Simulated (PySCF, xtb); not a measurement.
CH7FOSi3, SMILES O[Si]1(F)[SiH2]C[SiH2]1.

GFN2-xTB (xtb) at its own geometry gives an orbital gap of 3.39 eV and a dipole moment of 0.92 D.

Geometry optimised at ωB97X-D3(BJ)/def2-SVP. A frequency run showed that this geometry is not a minimum. This is a generated structure with no PubChem entry under its InChIKey; it may be hypothetical. One conformer was computed; it need not be the lowest.

Task: What does PySCF with PBE0/def2-TZVP give? (An estimate is asked for; the answer gives what the named calculation found.)

Result: gap 5.86 eV (levels -6.90 and -1.04 eV), dipole 0.15 D.
